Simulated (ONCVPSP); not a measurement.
## Building the ONCV potential for silicon (PBEsol, scalar-relativistic).

The input file (ONCVPSP 4.0.1):

```
# ATOM AND REFERENCE CONFIGURATION
# atsym  z   nc   nv     iexc    psfile
  Si 14.00    3    2  -116133      upf
#
#   n    l    f
    1    0    2.00
    2    0    2.00
    2    1    6.00
    3    0    2.00
    3    1    2.00
#
# PSEUDOPOTENTIAL AND OPTIMIZATION
# lmax
    2
#
#   l,   rc,      ep,       ncon, nbas, qcut
    0    1.35    0.00    4    8    5.50
    1    2.10    0.00    3    6    4.70
    2    1.70    0.20    3    7    5.40
#
# LOCAL POTENTIAL
# lloc, lpopt,  rc(5),   dvloc0
    4    5    1.25   -1.00
#
# VANDERBILT-KLEINMAN-BYLANDER PROJECTORs
# l, nproj, debl
    0    3    1.40
    1    2    1.20
    2    2    2.90
#
# MODEL CORE CHARGE
# icmod, fcfact, rcfact
    0    0.00    0.00
#
# LOG DERIVATIVE ANALYSIS
# epsh1, epsh2, depsh
   -2.00    5.00    0.02
#
# OUTPUT GRID
# rlmax, drl
    6.00    0.01
#
# TEST CONFIGURATIONS
# ncnf
    4
# nvcnf
#   n    l    f
    2
    3    0    2.00
    3    1    1.00
#
    2
    3    0    2.00
    3    1    0.00
#
    2
    3    0    1.00
    3    1    0.00
#
    2
    3    0    0.00
    3    1    4.00
#
```

Command:

```bash
oncvpsp.x < Si.dat > Si.out
```

Resulting log (shortened: citation, most of the input echo, consistency checks and plot data are left out):

```
ONCVPSP  (Optimized Norm-Conservinng Vanderbilt PSeudopotential)
scalar-relativistic version 4.0.1

#   n    l    f        energy (Ha)
    1    0    2.00    -6.5499530E+01
    2    0    2.00    -5.1128559E+00
    2    1    6.00    -3.5067963E+00
    3    0    2.00    -3.9574212E-01
    3    1    2.00    -1.4909905E-01

Reference configufation results
  iterations    28
  all-electron total energy (Ha)   -2.89298588D+02

Begin loop to  construct optimized pseudo wave functions
and semi-local pseudopoentials for all angular momenta

   Wellstate for l =  0  n =  4
     eigenvalue =   1.0043
     asymptotic potential =   1.5043
     half-point radius =  3.1720

   Wellstate for l =  0  n =  5
     eigenvalue =   2.4043
     asymptotic potential =   2.9043
     half-point radius =  3.4738

Calculating optimized projector #   1

 for l=   0

    Fraction of norm inside rc  0.143938
    Optimizing pswf for qcut=   5.49 a_B^-1,  ecut=  15.07 Ha

optimize: ERROR ps0norm > uunorm, code will stop
```

The run stopped because the continuity conditions at rc already need more norm inside rc than the all-electron wave has, so norm conservation cannot be met.

The run took about 0.23 s on one core of a shared server CPU.
